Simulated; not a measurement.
The nuclear charge of the thorium ion Th+ is varied continuously with 89 electrons held in [Rn] 6d1 7s2. Method: scalar-relativistic Kohn-Sham, PBE, spin-polarised, spherical densities, point nucleus; open shells are filled with parallel spins first (spin-orbit coupling, left out, can overturn this in heavy ions); computed with a radial shooting solver on a logarithmic mesh with Libxc functionals. By the Hellmann-Feynman theorem dE/dZ = E(electron-nucleus)/Z, the electronic potential at the nucleus. The scalar-relativistic energy here is not variational (the density holds large components alone), so the two differ by a part that grows with Z.

| Z | E (hartree) | E(electron-nucleus)/Z (hartree) | HOMO | e(HOMO) (eV) | <r> HOMO (bohr) |
|---|---|---|---|---|---|
| 89.5 | -26073.8884 | -734.427 | 6d | -5.843 | 3.106 |
| 89.6 | -26148.3086 | -735.783 | 6d | -6.590 | 3.044 |
| 89.7 | -26222.8687 | -737.140 | 6d | -7.358 | 2.987 |
| 89.8 | -26297.5690 | -738.498 | 6d | -8.145 | 2.934 |
| 89.9 | -26372.4095 | -739.858 | 6d | -8.950 | 2.885 |
| 90 | -26447.3905 | -741.219 | 6d | -9.774 | 2.838 |
| 90.1 | -26522.5121 | -742.581 | 7s | -10.549 | 3.689 |
| 90.2 | -26597.7744 | -743.945 | 7s | -11.256 | 3.642 |
| 90.3 | -26673.1777 | -745.311 | 7s | -11.976 | 3.597 |
| 90.4 | -26748.7220 | -746.678 | 7s | -12.709 | 3.554 |
| 90.5 | -26824.4077 | -748.047 | 7s | -13.453 | 3.512 |
| 90.6 | -26900.2348 | -749.417 | 7s | -14.210 | 3.472 |
| 90.7 | -26976.2035 | -750.789 | 7s | -14.979 | 3.433 |
| 90.8 | -27052.3141 | -752.162 | 7s | -15.759 | 3.396 |
| 90.9 | -27128.5667 | -753.537 | 7s | -16.551 | 3.360 |
| 91 | -27204.9614 | -754.914 | 7s | -17.354 | 3.324 |

The central difference of E at Z = 90 is -750.513 hartree, to compare with the third column; the second derivative is -14.1 hartree.

Time and hardware: 16 timed runs behind this took 0.38 to 0.4 s of wall time each (median 0.38 s), on one thread (processor not recorded).
